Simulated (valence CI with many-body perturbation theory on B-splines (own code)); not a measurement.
Lv⁸³⁺: electric-dipole lines

Calculated by relativistic CI+MBPT: five valence electrons over a frozen Dirac-Fock core [Ar] 3d10, a basis of 11 s, 11 p, 10 d, 8 f, 5 g, 2 h functions for each j, with the one-electron correlation potential Σ1, the two-electron term Σ2, the three-electron term Σ3, Breit, model QED; selected CI, second order for the rest, scaled by the run's own slope (own B-spline code, finite nucleus).

The last digits are not significant, and no measured levels were compared; by estimate large intervals hold to a few tenths of a per cent, small ones and those within an open d or f shell to about a per cent. Among the levels kept, up to 2300 cm⁻¹ of a level comes from second order outside the variational space, and about a tenth of that is noise between levels of different J, which matters for small intervals. The start configuration was taken from a lighter ion of the sequence.

Lines 101 to 150 of 600 in falling wavelength, among levels below 196.58 Ry, chosen from the strongest by gf and those to the six lowest levels. Wavelengths and rates use the calculated energies. Electric multipoles are in the length gauge, E1 and E2 with the static RPA response of the core. Weak lines are less certain than strong ones. Lines between different terms over intervals too small for the method are left out, as are lines whose strength nearly cancels. Where a level lies close to another of its J and parity, the split of strength between their lines is uncertain. The highest levels of a list are the least certain.

Levels are named by their leading jj configuration (3d3/2^4 stands for four electrons in 3d with j = 3/2), which in mixed levels can hold well under half, so a name can repeat and another be missing. Letters in brackets count levels of one name in rising energy.

```
λ vac (nm)                               Upper                               Lower   A (s⁻¹)  S (a.u.)
     5.100  (4s 4p1/2^2 4d3/2 4d5/2) J=5/2 [b]  (4s^2 4p1/2 4d3/2 4d5/2) J=7/2 [a]  5.22e+10  2.05e-02
     5.094  (4s 4p1/2^2 4p3/2 4d5/2) J=5/2 [b]  (4s^2 4p1/2 4p3/2 4d5/2) J=5/2 [b]  4.06e+10  1.59e-02
     5.088          (4s 4p1/2^2 4p3/2^2) J=3/2          (4s^2 4p1/2 4p3/2^2) J=5/2  1.31e+11  3.39e-02
     5.069  (4s 4p1/2^2 4p3/2 4f7/2) J=7/2 [b]  (4s^2 4p1/2 4p3/2 4f7/2) J=5/2 [a]  3.57e+10  1.84e-02
     5.054  (4s 4p1/2^2 4p3/2 4f5/2) J=5/2 [b]  (4s^2 4p1/2 4p3/2 4f5/2) J=7/2 [a]  7.30e+10  2.79e-02
     5.030  (4s 4p1/2^2 4p3/2 4d3/2) J=5/2 [b]      (4s^2 4p1/2 4p3/2 4d3/2) J=7/2  1.20e+11  4.53e-02
     5.028  (4s 4p1/2^2 4p3/2 4d5/2) J=7/2 [b]      (4s^2 4p1/2 4p3/2 4d5/2) J=9/2  7.73e+10  3.88e-02
     4.981  (4s 4p1/2^2 4p3/2 4f7/2) J=9/2 [b]  (4s^2 4p1/2 4p3/2 4f7/2) J=9/2 [a]  4.07e+10  2.48e-02
     4.969  (4s 4p1/2^2 4p3/2 4d3/2) J=3/2 [b]  (4s^2 4p1/2 4p3/2 4d3/2) J=5/2 [a]  6.75e+10  1.63e-02
     4.936          (4s 4p1/2^2 4p3/2^2) J=1/2          (4s^2 4p1/2 4p3/2^2) J=3/2  7.85e+08  9.32e-05
     4.910          (4s 4p1/2^2 4p3/2^2) J=3/2          (4s^2 4p1/2 4p3/2^2) J=3/2  4.37e+10  1.02e-02
     4.825  (4s 4p1/2^2 4p3/2 4d5/2) J=7/2 [b]  (4s^2 4p1/2 4p3/2 4d5/2) J=7/2 [a]  3.67e+10  1.63e-02
     4.391  (4s 4p1/2^2 4d3/2 4f7/2) J=7/2 [a]  (4s 4p1/2^2 4p3/2 4f7/2) J=5/2 [b]  4.41e+10  1.47e-02
     4.371          (4s 4p1/2^2 4d3/2^2) J=3/2  (4s 4p1/2^2 4p3/2 4d3/2) J=5/2 [b]  7.39e+10  1.22e-02
     4.293  (4s 4p1/2^2 4d3/2 4f7/2) J=7/2 [a]  (4s 4p1/2^2 4p3/2 4f7/2) J=9/2 [b]  3.32e+10  1.04e-02
     4.285  (4s 4p1/2^2 4d3/2 4f7/2) J=9/2 [a]  (4s 4p1/2^2 4p3/2 4f7/2) J=7/2 [b]  4.13e+10  1.60e-02
     4.190  (4s 4p1/2^2 4d3/2 4f7/2) J=5/2 [a]  (4s 4p1/2^2 4p3/2 4f7/2) J=7/2 [b]  4.64e+10  1.01e-02
     4.116          (4s 4p1/2^2 4d3/2^2) J=5/2  (4s 4p1/2^2 4p3/2 4d3/2) J=3/2 [b]  6.34e+10  1.31e-02
     4.085  (4s^2 4p1/2 4p3/2 4d3/2) J=5/2 [a]          (4s^2 4p1/2 4p3/2^2) J=5/2  5.35e+10  1.08e-02
     4.079  (4s^2 4p1/2 4d3/2 4f7/2) J=9/2 [a]  (4s^2 4p1/2 4p3/2 4f7/2) J=9/2 [b]  3.34e+10  1.12e-02
     4.076  (4s 4p1/2^2 4d3/2 4f7/2) J=9/2 [b]  (4s 4p1/2^2 4p3/2 4f7/2) J=9/2 [b]  5.94e+10  1.99e-02
     4.058  (4s^2 4p1/2 4d3/2 4f7/2) J=9/2 [a]  (4s^2 4p1/2 4p3/2 4f7/2) J=7/2 [b]  3.64e+10  1.20e-02
     4.031  (4s 4p1/2^2 4d3/2 4f5/2) J=7/2 [b]  (4s 4p1/2^2 4p3/2 4f5/2) J=5/2 [b]  3.74e+10  9.68e-03
     4.008  (4s 4p1/2^2 4p3/2 4d3/2) J=3/2 [b]          (4s 4p1/2^2 4p3/2^2) J=3/2  7.30e+10  9.29e-03
     3.994  (4s 4p1/2^2 4d3/2 4f5/2) J=7/2 [a]  (4s 4p1/2^2 4d3/2 4d5/2) J=7/2 [b]  5.89e+10  1.48e-02
     3.967     (4s^2 4p1/2 4d3/2 4f7/2) J=11/2  (4s^2 4p1/2 4p3/2 4f7/2) J=9/2 [b]  3.31e+10  1.22e-02
     3.965  (4s 4p1/2^2 4p3/2 4d3/2) J=3/2 [a]          (4s 4p1/2^2 4p3/2^2) J=5/2  8.63e+10  1.06e-02
     3.942  (4s^2 4p1/2 4p3/2 4d3/2) J=3/2 [a]          (4s^2 4p1/2 4p3/2^2) J=3/2  3.18e+10  3.84e-03
     3.941     (4s^2 4p1/2 4d3/2 4f7/2) J=11/2     (4s^2 4p1/2 4p3/2 4f7/2) J=11/2  6.79e+10  2.46e-02
     3.940  (4s^2 4p1/2 4p3/2 4d3/2) J=1/2 [a]          (4s^2 4p1/2 4p3/2^2) J=3/2  3.57e+10  2.16e-03
     3.931          (4s^2 4p1/2^2 4d3/2) J=3/2          (4s^2 4p1/2^2 4p3/2) J=3/2  8.55e+10  1.03e-02
     3.907  (4s 4p1/2^2 4d3/2 4d5/2) J=7/2 [b]  (4s 4p1/2^2 4p3/2 4d5/2) J=7/2 [a]  6.86e+10  1.61e-02
     3.899      (4s^2 4p1/2 4d3/2 4d5/2) J=9/2      (4s^2 4p1/2 4p3/2 4d5/2) J=9/2  8.62e+10  2.52e-02
     3.898  (4s 4p1/2^2 4d3/2 4f7/2) J=7/2 [b]  (4s 4p1/2^2 4p3/2 4f7/2) J=5/2 [a]  4.57e+10  1.07e-02
     3.898          (4s 4p1/2^2 4d3/2^2) J=5/2      (4s 4p1/2^2 4p3/2 4d3/2) J=7/2  5.36e+10  9.40e-03
     3.879  (4s 4p1/2^2 4d3/2 4f7/2) J=9/2 [a]     (4s 4p1/2^2 4p3/2 4f7/2) J=11/2  3.98e+10  1.15e-02
     3.876      (4s^2 4p1/2 4d3/2 4f5/2) J=9/2      (4s^2 4p1/2 4d3/2 4d5/2) J=9/2  7.56e+10  2.17e-02
     3.804     (4s 4p1/2^2 4d3/2 4f7/2) J=11/2  (4s 4p1/2^2 4p3/2 4f7/2) J=9/2 [a]  3.84e+10  1.25e-02
     3.779  (4s 4p1/2^2 4d3/2 4d5/2) J=7/2 [a]      (4s 4p1/2^2 4p3/2 4d5/2) J=9/2  4.55e+10  9.71e-03
     3.772          (4s 4p1/2^2 4d3/2^2) J=5/2  (4s 4p1/2^2 4p3/2 4d3/2) J=5/2 [a]  6.36e+10  1.01e-02
     3.739     (4s 4p1/2^2 4d3/2 4f7/2) J=11/2     (4s 4p1/2^2 4p3/2 4f7/2) J=11/2  7.84e+10  2.43e-02
     3.729      (4s 4p1/2^2 4d3/2 4f5/2) J=9/2      (4s 4p1/2^2 4d3/2 4d5/2) J=9/2  8.96e+10  2.29e-02
     3.724          (4s^2 4p1/2^2 4f5/2) J=5/2          (4s^2 4p1/2^2 4d5/2) J=5/2  3.05e+10  4.66e-03
     3.719      (4s 4p1/2^2 4d3/2 4d5/2) J=9/2      (4s 4p1/2^2 4p3/2 4d5/2) J=9/2  1.02e+11  2.59e-02
     3.630  (4s^2 4p1/2 4d3/2 4f5/2) J=7/2 [b]  (4s^2 4p1/2 4p3/2 4f5/2) J=7/2 [b]  4.58e+10  8.65e-03
     3.536  (4s^2 4p1/2 4p3/2 4d3/2) J=5/2 [b]          (4s^2 4p1/2 4p3/2^2) J=3/2  1.67e+10  2.19e-03
     3.524  (4s^2 4p1/2 4d3/2 4f7/2) J=9/2 [b]  (4s^2 4p1/2 4p3/2 4f7/2) J=7/2 [a]  5.42e+10  1.17e-02
     3.499  (4s^2 4p1/2 4d3/2 4f7/2) J=9/2 [b]  (4s^2 4p1/2 4p3/2 4f7/2) J=9/2 [a]  4.17e+10  8.83e-03
     3.493  (4s^2 4p1/2 4p3/2 4d3/2) J=3/2 [b]          (4s^2 4p1/2 4p3/2^2) J=3/2  5.20e+09  4.38e-04
     3.478  (4s^2 4p1/2 4p3/2 4d3/2) J=1/2 [b]          (4s^2 4p1/2 4p3/2^2) J=3/2  6.83e+10  2.84e-03
```

Timing: a run of the calculation behind this took 4 min on one thread of Arm Neoverse V2. The host was shared, so the time is rough.
